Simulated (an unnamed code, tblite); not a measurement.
Cost and result up the ladder for SiMeCl3 (CH3Cl3Si) (8 atoms). Total charge 0; singlet. Geometry: PBE0-D4/def2-SVP.

Cartesian coordinates in Å:
```
Si 0.293 0.700 0.232
C -0.389 -0.929 -0.309
H -0.663 -0.888 -1.373
H -1.284 -1.177 0.281
H 0.363 -1.719 -0.165
Cl 0.804 0.645 2.220
Cl -1.094 2.189 -0.035
Cl 1.969 1.178 -0.851
```

The unnamed code on 2 threads of Intel Xeon Platinum 8488C on a shared host; xTB runs through tblite. Times are rough, summed over both states, and most runs start from the orbitals of an earlier one. PBE0-D4/def2-TZVP serves as the yardstick here, not as an exact answer. The other state is a triplet.

The xTB rows come from tblite. HOMO above LUMO, or a gap near zero within one spin, warns that the state may not be the lowest or that an electron is smeared out.

xTB has no spin-polarisation term.

| level | functions | wall time | vertical triplet (eV) | difference from PBE0-D4/def2-TZVP (eV) | remarks |
| --- | --- | --- | --- | --- | --- |
| GFN2-xTB | 43 | – | 7.02 | -0.42 | – |
| GFN1-xTB | 46 | – | 8.01 | 0.57 | – |
| PBE-D4/def2-TZVP | 197 | 17 s | 6.78 | -0.66 | gap within one spin near zero (triplet) |
| r2SCAN-D4/def2-TZVP | 197 | 41 s | 7.20 | -0.24 | – |
| PBE0-D4/def2-TZVP (with forces) | 197 | 48 s | 7.44 | 0.00 | – |
